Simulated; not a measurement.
The same path of H4O2Sn (7 atoms, charge 0, multiplicity 1) was run twice with different band settings. Lost on the way: Sn1–H2, Sn1–H3. Made: H2–H3.

Level of theory: RKS PBE-D4/def2-SVP.

Relaxed end points:

```xyz
7
Properties=species:S:1:pos:R:3
Sn 0.216 -0.037 0.274
H 0.323 0.041 1.994
H 1.669 0.073 -0.649
O -1.079 1.446 -0.141
H -1.207 1.511 -1.107
O -0.570 -1.771 -0.376
H -1.398 -1.959 0.107
```

```xyz
7
Properties=species:S:1:pos:R:3
Sn -0.297 -1.110 -1.357
H 1.487 1.495 0.883
H 2.038 1.738 1.367
O -0.242 0.696 -0.441
H -0.953 0.714 0.235
O -1.876 -1.664 -0.200
H -2.203 -2.566 -0.384
```

Common settings: movable images 7; climbing image yes; optimiser quadratic models (default); start path through a guess of the saddle point; force threshold 0.05 eV/Å; iteration limit 60; end points relaxed.

| run | spring |
| --- | --- |
| 1 | 5.0 eV/Å² |
| 2 | 50.0 eV/Å² |

(1) What does each run give, and how far can it be trusted?

## Answers

(1) Run 1: converged after 42 iterations, highest image 2.397 eV above the first end. The profile has 2 maxima (images 2, 6) with wells between them (image 5): this band takes more than one step, which may be the mechanism or a detour left from its start path. Neighbouring images differ by up to 2.8 eV, so the band resolves the path poorly. A vibrational analysis at the climbing image gives one clearly imaginary mode, 1211i cm⁻¹: a first-order saddle point.
Run 2: converged after 25 iterations, highest image 2.397 eV above the first end. Neighbouring images differ by up to 2.6 eV, so the band resolves the path poorly. Another band between the same ends (7 images) ends at a top of the same energy, where a vibrational analysis finds 1 clearly imaginary mode.
The orbitals stay closed-shell, which can raise the energy where a bond breaks towards radicals; this wasn't checked here.

Wall-clock times: PBE-D4/def2-SVP relaxation (2 runs, 7 atoms), 21 to 43 s each; PBE-D4/def2-SVP vibrational analysis, 46 s; PBE-D4/def2-SVP path search (2 runs, 7 atoms), 5.2 to 8 min each. They ran on one thread of Arm Neoverse V2. Launch command: `dft run input.yaml --threads 1 --pin off --max-ram 2048MiB --backend cpu --events-out ev --progress --plain --runs-dir out`. The times give a sense of scale, and aren't a controlled comparison. The hosts were shared with other jobs. The program was a development build.
